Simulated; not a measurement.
A set of 12 reactions (group exchange), with CCSD(T)/CBS values in kJ/mol:

```csv
reaction,ΔE
`[CH3][InH][SeH]` + `CCO` → `CC(O)[SeH]` + `[CH3][InH2]`,175.6
`[OH][Zr]12345678([OH])([C@H]9[C@@H]1[C@@H]2[C@@H]3[C@H]94)[C@H]1[C@@H]5[C@@H]6[C@@H]7[C@H]18` + CH₄ → `[CH3][Zr]12345678([OH])([C@H]9[C@@H]1[C@@H]2[C@@H]3[C@H]94)[C@H]1[C@@H]5[C@@H]6[C@@H]7[C@H]18` + H₂O,138.7
`C[O][Mo]([F])([F])([F])([F])[O]C` + `CC(O)S` → `C[O][Mo]([OH])([F])([F])([F])[F]` + `COC(C)S`,4.6
`[CH3][InH][SeH]` + `[SiH3][TeH]` → `[SeH][SiH2][TeH]` + `[CH3][InH2]`,68.3
`C/C=C/[SiH2][SiH3]` + `C#C` → `C#C/C=C/C` + `[SiH3][SiH3]`,5.8
`CCCCCC(C)(C)C` + `[AlH2][Cl]` → `CC(C)(C)[CH2][AlH][Cl]` + `CCCC`,-39.5
`C/C=C/[SiH2][SiH3]` + `[CH3][Al]([OH])[F]` → `C[CH2][Al]([OH])[F]` + `C=C[SiH2][SiH3]`,32.7
`C/C=C/[SiH2][SiH3]` + `COBS` → `COB[SiH2][SiH3]` + `C/C=C/S`,131.7
`[CH3][InH][SeH]` + `C=C=COC` → `C=C=C[O][InH][CH3]` + `C[SeH]`,24.0
`Cl[Si](Cl)([SeH])[SeH]` + `COC(O)Cl` → `COC(O)[SeH]` + `Cl[Si](Cl)(Cl)[SeH]`,-20.1
`CCCCCC(C)(C)C` + `C=CCCCCCCCC` → `C=CCCCCCCCCCC` + `CCCC(C)(C)C`,-10.7
`N#[C][Ge]([Cl])([C]#N)[C]#N` + `C#N` → `N#[C][Ge]([C]#N)([C]#N)[C]#N` + HCl,66.3
```

Isolated molecules relaxed with PBE0-D4/def2-TZVP; ΔE leaves out vibrations. CBS: MP2 limit from def2 TZ/QZ plus the TZ coupled-cluster correction, frozen cores. This one scheme is used for every species. Double bonds are as drawn, so ΔE can hold a change between cis and trans. DFT in def2-TZVPP. B3LYP here is the variant with VWN-RPA as its local correlation; programs differ in this. Elements past krypton have def2 core potentials. For Ge, In, Mo, Se, Te, Zr outer-core shells are correlated without core-valence functions, which leaves a few kJ/mol of doubt a bond. Scalar relativity is left out up to krypton. Each species was taken in one conformer, which may not be the lowest.

(1) Give the mean, mean absolute and largest difference (level minus CCSD(T)/CBS, kJ/mol) for: B3LYP-D4, ωB97X-V, ωB97M-V, B2PLYP, PBE, PBE0, MP2/def2-TZVPP, SCS-MP2/def2-TZVPP, CCSD/def2-TZVPP, CCSD(T)/def2-TZVPP, HF/def2-QZVPP, MP2/def2-QZVPP, HF/CBS(def2), CCSD/CBS(def2). (Estimate.)

The largest T1 diagnostic in the set is 0.024, for `C[O][Mo]([OH])([F])([F])([F])[F]` (customary mark 0.02).

CCSD(T)/CBS is a level of theory with its own doubt, and the functionals carry their triple-zeta basis error, so these figures describe this set and don't rank the functionals.

Results:

(1) The program gave:
| level | mean | mean absolute | largest |
| --- | --- | --- | --- |
| B3LYP-D4 | 0.9 | 4.8 | 15.8 |
| ωB97X-V | 0.3 | 4.4 | 13.4 |
| ωB97M-V | 0.2 | 4.1 | 9.4 |
| B2PLYP | 1.3 | 4.1 | 15.4 |
| PBE | -2.0 | 7.3 | -18.0 |
| PBE0 | -0.1 | 6.1 | 16.7 |
| MP2/def2-TZVPP | -0.5 | 2.5 | 6.4 |
| SCS-MP2/def2-TZVPP | -0.2 | 2.3 | -4.3 |
| CCSD/def2-TZVPP | 0.2 | 2.5 | 8.8 |
| CCSD(T)/def2-TZVPP | -0.8 | 1.9 | -6.9 |
| HF/def2-QZVPP | 7.3 | 9.4 | 31.1 |
| MP2/def2-QZVPP | -0.1 | 2.2 | 6.5 |
| HF/CBS(def2) | 7.3 | 9.4 | 30.9 |
| CCSD/CBS(def2) | 1.0 | 1.4 | 6.0 |

Wall times of runs on species here (2 to 36 atoms): PBE0-D4/def2-TZVPP single point (42 runs), 0.2 to 14 s each on 2 to 11 threads, plus one NVIDIA H100 GPU for 11 of the runs; CCSD(T)/def2-QZVPP single point (6 runs), 0.95 to 10 s each on 2 to 4 threads; B97M-V/def2-TZVPP single point (37 runs), 0.55 to 16 s each on 2 to 11 threads, plus one NVIDIA H100 GPU for 10 of the runs; wB97M-V/def2-TZVPP single point (42 runs), 0.55 to 22 s each on 2 to 11 threads, plus one NVIDIA H100 GPU for 11 of the runs; PBE0-D4/def2-TZVP relaxation (42 runs), 0.65 s to 4.2 min each on 2 to 11 threads, plus one NVIDIA H100 GPU for 11 of the runs; PBE0-D4/def2-TZVP vibrational analysis (31 runs), 0.8 s to 3.9 min each on 2 to 4 threads, plus one NVIDIA H100 GPU for 4 of the runs. They ran on various AMD EPYC, Arm Neoverse and Intel Xeon processors (where recorded). Some hosts and some GPUs were shared with other jobs. The program was a development build.
